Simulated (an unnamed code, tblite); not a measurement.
Cost and result up the ladder for `Cc1csc(-c2sc(-c3sc(-c4sccc4C)cc3C)cc2C)c1` (42 atoms). The state is a singlet with charge 0. Geometry: r2SCAN-D4/def2-SVP.

The unnamed code on 2 threads of AMD EPYC 7R13 on a shared host and a share (18 GiB) of an NVIDIA H100 80GB HBM3; xTB runs through tblite on one thread. Times are rough, summed over both states, and most runs start from the orbitals of an earlier one. PBE0-D4/def2-TZVP serves as the yardstick here, not as an exact answer. The other state is a triplet.

The xTB rows come from tblite. Single mean-field runs in def2-TZVP are fitted with def2-universal-jkfit.

xTB has no spin-polarisation term.

| level | functions | wall time | vertical triplet (eV) | difference from PBE0-D4/def2-TZVP (eV) |
| --- | --- | --- | --- | --- |
| GFN2-xTB | 134 | – | 1.76 | -0.08 |
| GFN1-xTB | 152 | – | 1.80 | -0.05 |
| PBE-D4/def2-TZVP (with forces) | 876 | 13 s | 1.71 | -0.14 |
| PBE0-D4/def2-TZVP (with forces) | 876 | 17 s | 1.85 | 0.00 |
